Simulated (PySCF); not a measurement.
**A survey of 15N NMR shifts**

Method: GFN2-xTB geometry, shielding tensors at PBE0/pcSseg-1 (GIAO), in PySCF 2.14.0 with density-fitted response routines (equivalent nuclei averaged, one conformer, relativity neglected, no solvent model).

Shieldings were converted by a linear fit to measured shifts: 15N (scatter 6.3 ppm rms vs CH3NO2, solution or neat liquid). Occasional misses reach two or three times the rms, and more in compound classes unlike the fitted ones.

**Question.** Give the 15N shifts of `C=Cc1nccnc1[SiH2]F`, `N#C/C=C(\CC#N)C[SiH2]F`, `N#C/C=C(/CC#N)C[SiH2]F`, `C[SiH2]C#Cc1nc[nH]c1F`.

**Answer.** 
| compound | environment | δ (ppm) |
| --- | --- | --- |
| [CH2:1]=[CH:2][c:3]1[n:4][cH:5][cH:6][n:7][c:8]1[SiH2:9][F:10] | N7: pyridine-type ring nitrogen | -24.9 |
| [CH2:1]=[CH:2][c:3]1[n:4][cH:5][cH:6][n:7][c:8]1[SiH2:9][F:10] | N4: pyridine-type ring nitrogen | -67.9 |
| [N:1]#[C:2]/[CH:3]=[C:4](\[CH2:5][C:6]#[N:7])[CH2:8][SiH2:9][F:10] | N1: nitrile nitrogen | -92.1 |
| [N:1]#[C:2]/[CH:3]=[C:4](\[CH2:5][C:6]#[N:7])[CH2:8][SiH2:9][F:10] | N7: nitrile nitrogen | -115.4 |
| [N:1]#[C:2]/[CH:3]=[C:4](/[CH2:5][C:6]#[N:7])[CH2:8][SiH2:9][F:10] | N1: nitrile nitrogen | -90.0 |
| [N:1]#[C:2]/[CH:3]=[C:4](/[CH2:5][C:6]#[N:7])[CH2:8][SiH2:9][F:10] | N7: nitrile nitrogen | -114.3 |
| [CH3:1][SiH2:2][C:3]#[C:4][c:5]1[n:6][cH:7][nH:8][c:9]1[F:10] | N6: pyridine-type nitrogen of an azole | -109.6 |
| [CH3:1][SiH2:2][C:3]#[C:4][c:5]1[n:6][cH:7][nH:8][c:9]1[F:10] | N8: pyrrole-type ring nitrogen | -237.1 |

**Question.** Match the shifts -56.0, -101.2, -282.3, -362.4 ppm to `C/N=C\C(=C=O)C[SiH2]OC`, `CN(C)[Si@@H](O)c1ccoc1`, `C/C=C(/C#N)O[SiH2]COC`, `NC(=O)/C=C/C(=O)CC[SiH3]`.

**Answer.** -56.0: C/N=C\C(=C=O)C[SiH2]OC (imine nitrogen); -101.2: C/C=C(/C#N)O[SiH2]COC (nitrile nitrogen); -282.3: NC(=O)/C=C/C(=O)CC[SiH3] (amide-type nitrogen); -362.4: CN(C)[Si@@H](O)c1ccoc1 (nitrogen bonded to 2 C, Si).

Cost: 8 timed runs behind this (PBE0/pcSseg-1 NMR shielding; inputs of 17 to 21 atoms) took 60 s to 2 min of wall time each (median 77 s), on one thread of various Arm Neoverse processors. The hosts were shared, so the times are rough.
